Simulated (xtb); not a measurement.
BrPb, charge +1, singlet, at a GFN2-xTB geometry (such geometries of metal compounds can be far from the true shape).

Input for xtb:
```
$ xtb mol.xyz --gfn 1 --chrg 1 --json

# file mol.xyz
2

Pb    -0.00000000    -0.00000000    -0.73931040
Br     0.00000000     0.00000000     1.73209864
```

Q: What does this run give for the total energy, partial charges in atom order, HOMO-LUMO gap?

A: 
The total energy is -5.110300 Ha and the partial charges in atom order is Pb1 0.97, Br2 0.03. The HOMO-LUMO gap comes out as 3.52 eV.
